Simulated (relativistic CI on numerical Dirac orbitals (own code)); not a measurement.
## One change at a time: Fm25+

Base calculation: Dirac-Coulomb-Breit CI, KLI orbitals optimised for each configuration, QED by a radiative potential, unscaled Slater integrals.

Configurations in the expansion (outside the closed core [Kr] 4d10 4f14): 5s2.5p6.5d7, 5s2.5p6.5d6.5f, 5s2.5p5.5d8, 5s2.5p4.5d9, 5s2.5p6.5d6.6s, 5s2.5p6.5d6.5g, 5s.5p6.5d8, 5s2.5p6.5d6.6p, 5s2.5p6.5d5.6s2, 5s2.5p6.5d5.5f.6s, 5p6.5d9, 5s2.5p6.5d6.6d, 5s2.5p6.5d5.6p2, 5s2.5p6.5d6.7s, 5s.5p5.5d9, 5s.5p6.5d6.6s2. Levels of other configurations are missing.

The lowest level and the first level of each name with at least 55 % of one term (blank where a level has no safe partner in the second run):

```tsv
Level	Base (cm⁻¹)	Shift (cm⁻¹)
5s2.5p6.5d7 4F_9/2	0	0
5s2.5p6.5d7 4F_7/2	134023	+2231
5s2.5p6.5d7 4P_5/2	156676	+2220
5s2.5p6.5d7 2H_11/2	170535	+2522
5s2.5p6.5d7 2F_5/2	187824	+2224
5s2.5p6.5d7 2D_3/2	223862	+2217
5s2.5p6.5d7 4F_5/2	284566	+4470
5s2.5p5.5d8 4G°_11/2	1138912	+4841
```

At this charge energies of transitions that change n are usually good to better than 1 %, and those within a shell (Δn = 0) to a few per cent. Terms inside the open d or f shell come out 10 to 20 % too wide with unscaled integrals.

Task: One thing was changed in a second run, which moved the levels as shown. Which?
A. configuration mixing switched off
B. valence Slater integrals scaled by 0.9
C. QED terms removed
D. Breit term removed

Result: D. Breit term removed. The Breit term mainly narrows fine-structure intervals, so removing it widens them.

LS names give the leading component of a level, which can be under half, so a name can repeat, a term be missing and a line seem to break the LS rules.

Of two timed runs behind this, the shorter took 1.5 s of wall time and the longer 1.7 s, on one thread (processor not recorded).
